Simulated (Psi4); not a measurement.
B$_{2}$Cl$_{3}$, charge +1, singlet, geometry from GFN2-xTB (a state made from the parent by changing its charge); PBE/6-31G* run with Psi4.

The Psi4 input:
```
memory 2 GB

molecule {
1 1
Cl    2.49847408   -0.10345395   -0.02546910
B     0.96574237   -0.36792660   -0.02108770
B    -0.64549359   -0.30433388   -0.00477006
Cl   -0.54010773    1.47254949    0.05522401
Cl   -2.05255717   -1.17137187   -0.02214968
}

set {
  basis 6-31g*
}

energy('pbe')
print_variables()
```

It wrote (shortened):

```
   => Loading Basis Set <=

    Name: 6-31G*
    Role: ORBITAL
    Keyword: BASIS

         ---------------------------------------------------------
                                   SCF
               by Justin Turney, Rob Parrish, Andy Simmonett
                          and Daniel G. A. Smith
                              RKS Reference
         ---------------------------------------------------------

  ==> Geometry <==

    Molecular point group: c1
    Full point group: C1

    Geometry (in Angstrom), charge = 1, multiplicity = 1:

       Center              X                  Y                   Z               Mass
    ------------   -----------------  -----------------  -----------------  -----------------
         CL           2.496646454291    -0.099617429454    -0.025321534246    34.968852682000
         B            0.963914744291    -0.364090079454    -0.020940134246    11.009305360000
         B           -0.647321215709    -0.300497359454    -0.004622494246    11.009305360000
         CL          -0.541935355709     1.476386010546     0.055371575754    34.968852682000
         CL          -2.054384795709    -1.167535349454    -0.022002114246    34.968852682000

  Running in c1 symmetry.

  Rotational constants: A =      0.14140  B =      0.04233  C =      0.03257 [cm^-1]
  Rotational constants: A =   4238.93074  B =   1268.88399  C =    976.55996 [MHz]
  Nuclear repulsion =  264.748561288004680

  Charge       = 1
  Multiplicity = 1
  Electrons    = 60
  Nalpha       = 30
  Nbeta        = 30

  ==> Algorithm <==

  SCF Algorithm Type is DF.
  DIIS enabled.
  MOM disabled.
  Fractional occupation disabled.
  Guess Type is SAD.
  Energy threshold   = 1.00e-06
  Density threshold  = 1.00e-06
  Integral threshold = 1.00e-12

  ==> Primary Basis <==

  Basis Set: 6-31G*
    Blend: 6-31G*
    Number of shells: 36
    Number of basis functions: 87
    Number of Cartesian functions: 87
    Spherical Harmonics?: false
    Max angular momentum: 2

  ==> DFT Potential <==

   => LibXC <=

    Version 7.1.2
    S. Lehtola, C. Steigemann, M. J. T. Oliveira, and M. A. L. Marques,  SoftwareX 7, 1–5 (2018) (10.1016/j.softx.2017.11.002)

   => Composite Functional: PBE <=

    PBE GGA Exchange-Correlation Functional

    J.P. Perdew et. al., Phys. Rev. Lett., 77(18), 3865-3868, 1996

    Deriv               =              1
    GGA                 =           TRUE
    Meta                =          FALSE

    Exchange Hybrid     =          FALSE
    MP2 Hybrid          =          FALSE

   => Exchange Functionals <=

    1.0000     XC_GGA_X_PBE

   => Correlation Functionals <=

    1.0000     XC_GGA_C_PBE

   => LibXC Density Thresholds  <==

    XC_GGA_C_PBE:  1.00E-12
    XC_GGA_X_PBE:  1.00E-15

   => Molecular Quadrature <=

    Radial Scheme          =       TREUTLER
    Pruning Scheme         =           NONE
    Nuclear Scheme         =       TREUTLER

    Blocking Scheme        =         OCTREE
    BS radius alpha        =              1
    Pruning alpha          =              1
    Radial Points          =             75
    Spherical Points       =            302
    Total Points           =         102596
    Total Blocks           =            834
    Max Points             =            256
    Max Functions          =             81
    Weights Tolerance      =       1.00E-15

   => Loading Basis Set <=

    Name: (6-31G* AUX)
    Role: JKFIT
    Keyword: DF_BASIS_SCF

  ==> Integral Setup <==

  SCF_SUBTYPE=INCORE selected. In-core MEM_DF algorithm will be used.
  Using in-core AOs.

  ==> MemDFJK: Density-Fitted J/K Matrices <==

    J tasked:                   Yes
    K tasked:                    No
    wK tasked:                   No
    Algorithm:                 Core
    Schwarz Cutoff:           1E-12
    Mask sparsity (%):       4.9148
    Fitting Condition:        1E-10

   => Auxiliary Basis Set <=

  Basis Set: (6-31G* AUX)
    Blend: CC-PVDZ-JKFIT
    Number of shells: 156
    Number of basis functions: 552
    Number of Cartesian functions: 552
    Spherical Harmonics?: false
    Max angular momentum: 3

  Minimum eigenvalue in the overlap matrix is 1.6949289684E-03.
  Reciprocal condition number of the overlap matrix is 2.6362062324E-04.
    Using symmetric orthogonalization.

  ==> Pre-Iterations <==

  SCF Guess: Superposition of Atomic Densities via on-the-fly atomic UHF (no occupation information).

   -------------------------
    Irrep   Nso     Nmo
   -------------------------
     A         87      87
   -------------------------
    Total      87      87
   -------------------------

  ==> Iterations <==

                           Total Energy        Delta E     RMS |[F,P]|

   @DF-RKS iter SAD: -1429.87834465208812   -1.42988e+03   0.00000e+00
   @DF-RKS iter   1: -1429.29236286213950    5.85982e-01   3.95609e-03 DIIS/ADIIS
   @DF-RKS iter   2: -1429.17651555834868    1.15847e-01   6.14906e-03 DIIS/ADIIS
   @DF-RKS iter   3: -1429.35486972477725   -1.78354e-01   1.49570e-03 DIIS/ADIIS
   @DF-RKS iter   4: -1429.36415362308617   -9.28390e-03   3.43080e-04 DIIS/ADIIS
   @DF-RKS iter   5: -1429.36462025951482   -4.66636e-04   1.63363e-04 DIIS/ADIIS
   @DF-RKS iter   6: -1429.36474033278637   -1.20073e-04   7.12569e-05 DIIS
   @DF-RKS iter   7: -1429.36476651112571   -2.61783e-05   1.64394e-05 DIIS
   @DF-RKS iter   8: -1429.36476783790590   -1.32678e-06   4.89717e-06 DIIS
   @DF-RKS iter   9: -1429.36476794492251   -1.07017e-07   9.52376e-07 DIIS
  Energy and wave function converged.

  ==> Post-Iterations <==

   Electrons on quadrature grid:
      Ntotal   =   59.9999996789 ; deviation = -3.211e-07

    Orbital Energies [Eh]
    ---------------------

    Doubly Occupied:

       1A   -100.975483     2A   -100.918241     3A   -100.903335
       4A     -9.475940     5A     -9.416765     6A     -9.402548
       7A     -7.297308     8A     -7.292609     9A     -7.291037
      10A     -7.238605    11A     -7.233582    12A     -7.231903
      13A     -7.224987    14A     -7.220080    15A     -7.216039
      16A     -6.856919    17A     -6.820643    18A     -1.074249
      19A     -1.012077    20A     -0.980538    21A     -0.728912
      22A     -0.683166    23A     -0.625074    24A     -0.599156
      25A     -0.592300    26A     -0.586051    27A     -0.551403
      28A     -0.504625    29A     -0.496989    30A     -0.481886

    Virtual:

      31A     -0.370560    32A     -0.305921    33A     -0.231909
      34A     -0.177077    35A     -0.147637    36A     -0.088609
      37A     -0.014542    38A      0.046689    39A      0.074334
      40A      0.120652    41A      0.128875    42A      0.157977
      43A      0.171821    44A      0.196432    45A      0.197532
      46A      0.218534    47A      0.240929    48A      0.251606
      49A      0.258706    50A      0.266658    51A      0.282539
      52A      0.298606    53A      0.362005    54A      0.395401
      55A      0.408099    56A      0.456635    57A      0.457837
      58A      0.489143    59A      0.498468    60A      0.499441
      61A      0.557502    62A      0.570298    63A      0.574134
      64A      0.583439    65A      0.596677    66A      0.665778
      67A      0.709732    68A      0.730142    69A      0.751336
      70A      0.893892    71A      0.938365    72A      0.954631
      73A      0.966288    74A      0.994265    75A      1.121497
      76A      1.192985    77A      1.228580    78A      1.376289
      79A      1.535347    80A      1.545610    81A      1.804290
      82A      2.092983    83A      3.108904    84A      3.348513
      85A      3.972987    86A      4.002530    87A      4.040539

    Final Occupation by Irrep:
              A
    DOCC [    30 ]
    NA   [    30 ]
    NB   [    30 ]

  @DF-RKS Final Energy: -1429.36476794492251

   => Energetics <=

    Nuclear Repulsion Energy =            264.7485612880046801
    One-Electron Energy =               -2485.2760415527245641
    Two-Electron Energy =                 883.1014412101997095
    DFT Exchange-Correlation Energy =     -91.9387288904021744
    Empirical Dispersion Energy =           0.0000000000000000
    VV10 Nonlocal Energy =                  0.0000000000000000
    Total Energy =                      -1429.3647679449225052

Computation Completed

Properties will be evaluated at   0.000000,   0.000000,   0.000000 [a0]

Properties computed using the SCF density matrix

 Multipole Moments:

 ------------------------------------------------------------------------------------
     Multipole            Electronic (a.u.)      Nuclear  (a.u.)        Total (a.u.)
 ------------------------------------------------------------------------------------

 L = 1.  Multiply by 2.5417464519 to convert [e a0] to [Debye]
 Dipole X            :          1.3833146           -0.2106765            1.1726380
 Dipole Y            :         -0.7330025            0.4422483           -0.2907541
 Dipole Z            :         -0.0372679            0.0170106           -0.0202573
 Magnitude           :                                                    1.2083163

 ------------------------------------------------------------------------------------

  Variable Map:
  ----------------------------------------------------------------------------
  "CURRENT ENERGY"              =>   -1429.364767944923
  "CURRENT REFERENCE ENERGY"    =>   -1429.364767944923
  "DD SOLVATION ENERGY"         =>       0.000000000000
  "DFT FUNCTIONAL TOTAL ENERGY" =>   -1429.364767944923
  "DFT TOTAL ENERGY"            =>   -1429.364767944923
  "DFT VV10 ENERGY"             =>       0.000000000000
  "DFT XC ENERGY"               =>     -91.938728890402
  "GRID ELECTRONS ALPHA"        =>      29.999999839450
  "GRID ELECTRONS BETA"         =>      29.999999839450
  "GRID ELECTRONS TOTAL"        =>      59.999999678899
  "NUCLEAR REPULSION ENERGY"    =>     264.748561288005
  "ONE-ELECTRON ENERGY"         =>   -2485.276041552725
  "PCM POLARIZATION ENERGY"     =>       0.000000000000
  "PE ENERGY"                   =>       0.000000000000
  "SCF ITERATION ENERGY"        =>   -1429.364767944923
  "SCF ITERATIONS"              =>       9.000000000000
  "SCF TOTAL ENERGY"            =>   -1429.364767944923
  "TWO-ELECTRON ENERGY"         =>     883.101441210200
  "XC GRID RADIAL POINTS"       =>      75.000000000000
  "XC GRID SPHERICAL POINTS"    =>     302.000000000000
  "XC GRID TOTAL POINTS"        =>  102596.000000000000

  Array Variable Map:
  ----------------------------------------------------------------------------
  "CURRENT DIPOLE"              =>       1.172638039652 ... -0.020257272446 1 by 3
  "SCF DIPOLE"                  =>       1.172638039652 ... -0.020257272446 1 by 3
  "SCF TOTAL ENERGIES"          =>   -1429.878344652088 ... -1429.364767944923 1 by 10
```
